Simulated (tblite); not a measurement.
Species: C6H11GeN.
Bonds: C1–C2 (double), C2–C3 (double), C3–C4 (double), C4–C5, C5–N6, C4–C7, C7–Ge8. Hydrogens: H9, H10 on C1; H11, H12 on C5; H13, H14 on N6; H15, H16 on C7; H17, H18, H19 on Ge8.

Computed with GFN2-xTB (tblite), gas phase: L-BFGS steps from a force-field or distance-geometry start until the largest atomic force falls under 0.01 eV/Å.

Step 91: E = -630.7575 eV
```
atom  x, y, z in Å  |  force x, y, z in eV/Å
C1      3.7429   -1.3165    0.6503    0.172   0.050  -0.079
C2      2.6209   -0.8610    0.1668   -0.122  -0.074  -0.027
C3      1.5218   -0.4111   -0.2408    0.107  -0.126   0.246
C4      0.2991   -0.0366   -0.5225   -0.069  -0.047  -0.112
C5     -0.0535    1.3783   -0.8374   -0.116   0.183  -0.085
N6     -1.0626    1.8051    0.1250    0.161  -0.191   0.129
C7     -0.8405   -0.9770   -0.5405   -0.034  -0.038   0.068
Ge8    -2.3863   -0.3991    0.5611   -0.283  -0.149   0.121
H9      3.8593   -2.3487    0.9204    0.015  -0.136   0.044
H10     4.5967   -0.6762    0.7605    0.196   0.077   0.073
H11    -0.5124    1.3845   -1.8304    0.014   0.166  -0.072
H12     0.8469    2.0059   -0.8360   -0.041   0.084  -0.067
H13    -1.6026    2.5779   -0.2252   -0.112   0.305  -0.062
H14    -0.6209    2.0855    0.9943   -0.012   0.010  -0.027
H15    -0.5098   -1.9543   -0.2075   -0.005  -0.196   0.138
H16    -1.2141   -1.1046   -1.5539   -0.051   0.058  -0.217
H17    -2.0936    0.0360    1.9650    0.022  -0.113  -0.082
H18    -3.1932   -1.7008    0.6707    0.092   0.095   0.124
H19    -3.4078    0.5219   -0.0276    0.066   0.042  -0.113
```

Step 92: E = -630.7705 eV
```
atom  x, y, z in Å  |  force x, y, z in eV/Å
C1      3.7242   -1.3197    0.6721    0.085  -0.046  -0.030
C2      2.5945   -0.8492    0.2155   -0.091  -0.013  -0.015
C3      1.4997   -0.3816   -0.1880    0.260  -0.173   0.186
C4      0.2911   -0.0206   -0.5393   -0.279   0.056  -0.092
C5     -0.0561    1.3975   -0.8848   -0.030   0.024   0.015
N6     -1.0613    1.8446    0.0743   -0.101   0.082  -0.057
C7     -0.8434   -0.9747   -0.5525   -0.043  -0.178  -0.073
Ge8    -2.3853   -0.4509    0.6042   -0.014  -0.106  -0.022
H9      3.8185   -2.3616    0.9359    0.046   0.047   0.014
H10     4.5928   -0.6939    0.7804    0.086  -0.001   0.032
H11    -0.5000    1.4124   -1.8848   -0.036   0.055  -0.009
H12     0.8504    2.0168   -0.8867   -0.001   0.074  -0.035
H13    -1.5714    2.6529   -0.2741    0.100  -0.075   0.076
H14    -0.6166    2.1055    0.9466    0.028   0.015   0.025
H15    -0.4937   -1.9658   -0.2343   -0.137   0.195  -0.054
H16    -1.2374   -1.0754   -1.5747    0.067   0.036   0.187
H17    -2.0675   -0.1240    2.0346    0.082  -0.018  -0.150
H18    -3.1771   -1.7516    0.6507   -0.012   0.055   0.099
H19    -3.3711    0.5486    0.0975   -0.011  -0.027  -0.099
```

Step 93: E = -630.7784 eV
```
atom  x, y, z in Å  |  force x, y, z in eV/Å
C1      3.7306   -1.3188    0.6662    0.090  -0.007  -0.043
C2      2.6031   -0.8560    0.1974   -0.048  -0.028   0.019
C3      1.5070   -0.3925   -0.2039    0.014  -0.086   0.126
C4      0.2916   -0.0251   -0.5357   -0.045  -0.005  -0.044
C5     -0.0560    1.3932   -0.8720   -0.030   0.043  -0.011
N6     -1.0627    1.8335    0.0880   -0.014   0.045   0.021
C7     -0.8440   -0.9764   -0.5503   -0.033   0.000   0.000
Ge8    -2.3845   -0.4440    0.5939   -0.140  -0.027  -0.020
H9      3.8290   -2.3565    0.9367    0.047  -0.029   0.022
H10     4.5949   -0.6889    0.7785    0.104   0.021   0.032
H11    -0.5022    1.4058   -1.8710   -0.029   0.086  -0.023
H12     0.8487    2.0161   -0.8728   -0.023   0.056  -0.039
H13    -1.5776    2.6349   -0.2608    0.031   0.018   0.033
H14    -0.6168    2.1038    0.9583    0.006  -0.010  -0.005
H15    -0.4992   -1.9598   -0.2333   -0.052  -0.051   0.029
H16    -1.2328   -1.0755   -1.5672   -0.005   0.015  -0.018
H17    -2.0752   -0.0849    2.0135    0.088  -0.019  -0.084
H18    -3.1851   -1.7370    0.6678    0.008   0.019   0.089
H19    -3.3788    0.5375    0.0591    0.033  -0.040  -0.083
```

Step 94: E = -630.7818 eV
```
atom  x, y, z in Å  |  force x, y, z in eV/Å
C1      3.7429   -1.3189    0.6542    0.065   0.018  -0.057
C2      2.6126   -0.8646    0.1817   -0.018  -0.021   0.055
C3      1.5125   -0.4030   -0.2109   -0.017  -0.064   0.100
C4      0.2950   -0.0323   -0.5339    0.012  -0.004  -0.019
C5     -0.0570    1.3882   -0.8565   -0.033   0.036  -0.012
N6     -1.0656    1.8133    0.1102    0.093   0.053   0.025
C7     -0.8426   -0.9802   -0.5498   -0.015  -0.050   0.047
Ge8    -2.3910   -0.4212    0.5740   -0.132  -0.076  -0.004
H9      3.8477   -2.3541    0.9284    0.046  -0.056   0.017
H10     4.6044   -0.6845    0.7668    0.084   0.024   0.024
H11    -0.5060    1.4031   -1.8539   -0.032   0.107  -0.031
H12     0.8443    2.0170   -0.8547   -0.054   0.037  -0.032
H13    -1.5902    2.6078   -0.2333   -0.024   0.086  -0.016
H14    -0.6156    2.0943    0.9757   -0.006  -0.042  -0.006
H15    -0.5010   -1.9594   -0.2095   -0.096   0.001  -0.028
H16    -1.2171   -1.0903   -1.5714   -0.007  -0.013   0.012
H17    -2.0978   -0.0175    1.9832    0.084  -0.043  -0.048
H18    -3.1875   -1.7161    0.6848    0.015   0.011   0.080
H19    -3.3977    0.5277    0.0073    0.035  -0.003  -0.108
```

Q: Estimate the geometry and energy of step 95. (The exact step hangs on the optimiser's Hessian estimate; all steps are aligned on step 94, rigid shifts and turns removed.)

A: E = -630.7858 eV, largest force 0.155 eV/Å
```
atom  x, y, z in Å  |  force x, y, z in eV/Å
C1      3.7447   -1.3197    0.6516    0.014   0.029  -0.057
C2      2.6115   -0.8656    0.1827    0.050  -0.023   0.092
C3      1.5098   -0.4030   -0.2041   -0.058  -0.037   0.058
C4      0.2937   -0.0299   -0.5338    0.053  -0.022   0.021
C5     -0.0559    1.3913   -0.8581   -0.022   0.013  -0.031
N6     -1.0606    1.8186    0.1108    0.033   0.047  -0.009
C7     -0.8444   -0.9787   -0.5469   -0.008   0.050   0.019
Ge8    -2.3953   -0.4313    0.5742   -0.154   0.012  -0.016
H9      3.8467   -2.3537    0.9324    0.047  -0.059   0.008
H10     4.6100   -0.6892    0.7618    0.053   0.025   0.007
H11    -0.5075    1.4067   -1.8554   -0.022   0.099  -0.001
H12     0.8465    2.0192   -0.8598   -0.054   0.025  -0.030
H13    -1.5826    2.6147   -0.2327   -0.038   0.088  -0.019
H14    -0.6108    2.1001    0.9749    0.025  -0.043   0.032
H15    -0.5015   -1.9542   -0.2086   -0.060  -0.100  -0.007
H16    -1.2183   -1.0849   -1.5679   -0.020  -0.033  -0.023
H17    -2.1042   -0.0230    1.9809    0.087  -0.027  -0.029
H18    -3.1883   -1.7234    0.6913    0.003  -0.023   0.069
H19    -3.4030    0.5153   -0.0011    0.070  -0.020  -0.084
```

The energy changes by -0.0040 eV. The first-order estimate −F·Δx gives -0.0053 eV and the mean of the old and new forces, exact on a quadratic surface, -0.0040 eV. The step makes an angle of 66° with the force vector and moves no atom by more than 0.016 Å.

What follows is the cost of the whole relaxation. On an Intel Xeon with one thread, shared host with 64 logical CPUs at a one-minute load of 63, this took 1.8 s of wall time.
